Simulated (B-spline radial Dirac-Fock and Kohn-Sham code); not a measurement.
## X-ray emission lines of Db⁺

System: dubnium as Db⁺ in the configuration [Rn] 5f14 6d2 7s2 (predicted ground configuration).

Model: multi-electron Dirac-Fock with separately optimised hole states, Breit and Lamb-shift corrections added in first order. Program: a radial finite-basis atomic code. A line energy is the difference of two single-hole energies; the list is a selection of electric-dipole transitions between resolved j subshells. The model has no electron correlation.

```
        line  energy (eV)  wavelength (Å)
        K-P3     160693.6        0.077156
        K-P2     160669.7        0.077167
        K-O3     160379.6        0.077307
        K-O2     160246.6        0.077371
 Kβ2' (K-N3)     159091.4        0.077933
Kβ2'' (K-N2)     158590.1        0.078179
  Kβ1 (K-M3)     154530.8        0.080233
  Kβ3 (K-M2)     152737.2        0.081175
  Kα1 (K-L3)     137333.8        0.090279
  Kα2 (K-L2)     129858.1        0.095477
       L1-P3      31854.1         0.38922
       L1-P2      31830.3         0.38952
 Lγ4 (L1-O3)      31540.1         0.39310
       L1-O2      31407.2         0.39476
       L2-Q1      30867.2         0.40167
       L2-P1      30778.8         0.40282
 Lγ6 (L2-O4)      30661.9         0.40436
       L2-O1      30293.1         0.40928
 Lγ3 (L1-N3)      30251.9         0.40984
 Lγ2 (L1-N2)      29750.6         0.41674
```

Values without a named source are computed, but for edge energies of neutral atoms, which are taken from tables.
